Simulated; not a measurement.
Ionisation ladder of selenium, from Se22+ to Se33+. Each ion is in the ground configuration listed by NIST, and IE = E(next ion) - E(this ion), with E = 0 for the bare nucleus. All-electron calculation, scalar-relativistic Kohn-Sham, PBE, spin-polarised, spherical densities, finite nucleus; open shells are filled with parallel spins first; Fermi nuclear charge, rms radius 4.14 fm. Program: a radial shooting solver on a logarithmic mesh with Libxc functionals.

| species | configuration | E (hartree) | IE, Delta-SCF (eV) | -e(HOMO) (eV) | HOMO | IE, NIST (eV) | kind | error (eV) |
|---|---|---|---|---|---|---|---|---|
| Se22+ | [Ne] 3s2 | -2131.10770 | 989.45 | 968.60 | 3s | 990 | semi-emp. | -0.1 |
| Se23+ | [Ne] 3s1 | -2094.74604 | 1039.7 | 1018.6 | 3s up | 1036.4 | semi-emp. | +3.4 |
| Se24+ | [Ne] | -2056.53671 | 2553.8 | 2488.9 | 2p | 2541 | semi-emp. | +13.1 |
| Se25+ | [He] 2s2 2p5 | -1962.68487 | 2684.9 | 2619.9 | 2p down | 2674 | semi-emp. | +10.9 |
| Se26+ | [He] 2s2 2p4 | -1864.01558 | 2815.1 | 2750.8 | 2p down | 2820 | semi-emp. | -4.9 |
| Se27+ | [He] 2s2 2p3 | -1760.56246 | 2994.3 | 2924.9 | 2p up | 2964 | semi-emp. | +30.3 |
| Se28+ | [He] 2s2 2p2 | -1650.52349 | 3134.2 | 3064.7 | 2p up | 3146 | semi-emp. | -11.8 |
| Se29+ | [He] 2s2 2p1 | -1535.34302 | 3272.9 | 3204.4 | 2p up | 3302 | semi-emp. | -28.9 |
| Se30+ | [He] 2s2 | -1415.06657 | 3506.6 | 3454.3 | 2s | 3507 | semi-emp. | -0.4 |
| Se31+ | [He] 2s1 | -1286.20262 | 3642.0 | 3589.1 | 2s up | 3636.5 | theory | +5.5 |
| Se32+ | [He] | -1152.36232 | 15385.0 | 15172.5 | 1s | 15367.5 | theory | +17.5 |
| Se33+ | 1s1 | -586.97390 | 15972.4 | 15756.1 | 1s up | 15968.1 | theory | +4.3 |

Reference values: NIST Atomic Spectra Database (exp. = measured, semi-emp. = semi-empirical, theory = theoretical value adopted there). Errors are taken from the NIST values before rounding. The ionisation energy per charge of the ion left behind rises most, in proportion, at Se32+ ([He]), from 113.81 to 466.21 eV. Against the entries that are not theoretical the mean signed error is +0.1 % and the largest +1.0 %. Open shells are spherical and high-spin; term and fine-structure splittings are not resolved.

Cost: 12 timed runs behind this took 0.03 to 0.08 s of wall time each (median 0.07 s), on one thread (processor not recorded).
